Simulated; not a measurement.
Input (CCSD(T)/def2-SVPD):

Input:
```yaml
crystal:
  periodic: [false, false, false]
  atoms:
    - {symbol: La, position_ang: [0.00000000, -0.00000000, 0.00000000]}
    - {symbol: Br, position_ang: [-2.26074380, -1.74308589, -0.35770988]}
    - {symbol: Br, position_ang: [-0.02578936, 2.64161005, -1.13951681]}
    - {symbol: Br, position_ang: [2.28653316, -0.89852416, 1.49722668]}
basis:
  gaussian:
    orbitals: def2-SVPD
total_charge: -1
magnetization: {spin_polarized: true, initial_magnetization: 1}
correlation: {method: ccsd_t, electrons: outside_noble_gas}
output: {forces: true}
```

Output:

```
Functional definition: HF
integrals: 0.76 GiB planned
1488 factors; integrals over basis functions are off by at most 6.0e-4 eV
mean field: 2.36 GiB planned
mean field evaluation 1: about -210826.9588 eV, gradient 1.0e1 eV
mean field evaluation 2: about -210826.9884 eV, gradient 1.1e1 eV
mean field evaluation 4: about -210828.6379 eV, gradient 1.9e0 eV
mean field evaluation 8: about -210828.8815 eV, gradient 2.1e-1 eV
mean field evaluation 16: about -210821.2199 eV, gradient 9.9e1 eV
mean field evaluation 32: about -210828.8795 eV, gradient 3.6e-1 eV
mean field evaluation 64: about -210828.8839 eV, gradient 2.0e-6 eV
mean field evaluation 96: about -210826.3221 eV, gradient 4.4e0 eV
mean field evaluation 128: about -210825.7367 eV, gradient 2.5e0 eV
mean field evaluation 160: about -210823.7412 eV, gradient 1.4e1 eV
mean field evaluation 192: about -210826.3440 eV, gradient 2.1e0 eV
mean field evaluation 224: about -210825.4510 eV, gradient 8.9e0 eV
mean field evaluation 256: about -210828.8492 eV, gradient 7.6e-1 eV
mean field evaluation 288: about -210826.7220 eV, gradient 2.2e-2 eV
mean field evaluation 320: about -210825.7988 eV, gradient 1.8e-4 eV
mean field -210828.88387013 eV, -7747.8185772770 hartree, gradient 2.0e-6 eV, S^2 0.754268; 9 other end points of the search recorded, 0 dependent functions left out
determinant -210828.88387013 eV, -7747.8185772770 hartree, with singles and doubles -210841.15341822 eV, -7748.2694748528 hartree
determinant -210827.92814510 eV, -7747.7834550299 hartree, with singles and doubles -210840.15107325 eV, -7748.2326393548 hartree
determinant -210827.92807884 eV, -7747.7834525950 hartree, with singles and doubles -210840.15116960 eV, -7748.2326428953 hartree
determinant -210826.72185403 eV, -7747.7391246509 hartree, with singles and doubles -210839.03054415 eV, -7748.1914606698 hartree
determinant -210826.29256307 eV, -7747.7233484991 hartree, with singles and doubles -210838.80429475 eV, -7748.1831461577 hartree
determinant -210825.79878505 eV, -7747.7052024916 hartree, with singles and doubles -210838.31449585 eV, -7748.1651463799 hartree
46 core orbitals not correlated
reference -210828.88387013 eV, -7747.8185772770 hartree; 13, 12 occupied and 99, 100 virtual orbitals, 1488 factors
densities: 2.82 GiB planned
second order -11.38965093 eV of doubles, -0.00000000 eV of singles
coupled cluster: 1.66 GiB planned
cycle   1  -12.25256784 eV  change   -3.2e-1 eV  update   2.7e-2
cycle   2  -12.27510532 eV  change   -2.3e-2 eV  update   7.3e-3
cycle   3  -12.27803202 eV  change   -2.9e-3 eV  update   3.7e-3
cycle   4  -12.27921938 eV  change   -1.2e-3 eV  update   1.4e-3
cycle   5  -12.27928322 eV  change   -6.4e-5 eV  update   6.7e-4
cycle   6  -12.27957881 eV  change   -3.0e-4 eV  update   3.2e-4
cycle   7  -12.27959288 eV  change   -1.4e-5 eV  update   1.0e-4
cycle   8  -12.27959339 eV  change   -5.1e-7 eV  update   3.3e-5
cycle   9  -12.27959549 eV  change   -2.1e-6 eV  update   1.2e-5
cycle  10  -12.27959600 eV  change   -5.1e-7 eV  update   4.0e-6
cycle  11  -12.27959645 eV  change   -4.5e-7 eV  update   1.6e-6
cycle  12  -12.27959641 eV  change    3.7e-8 eV  update   6.0e-7
cycle  13  -12.27959644 eV  change   -2.3e-8 eV  update   2.4e-7
perturbative correction -0.35401596 eV, -0.0130098467 hartree
the calculation of the forces begins
Total energy: -210841.51748253 eV, -7748.2828539693 hartree
Atom 0 at     0.000000    -0.000000     0.000000 Å, force     0.000000     0.000000     0.000000 eV/Å
Atom 1 at    -2.260744    -1.743086    -0.357710 Å, force    -0.229195    -0.176714    -0.036265 eV/Å
Atom 2 at    -0.025789     2.641610    -1.139517 Å, force    -0.002615     0.267807    -0.115524 eV/Å
Atom 3 at     2.286533    -0.898524     1.497227 Å, force     0.231809    -0.091093     0.151789 eV/Å
Dipole moment:    -0.000000    -0.000000     0.000000 e Å
```

The spin state was set by rule; other spins were not relaxed.
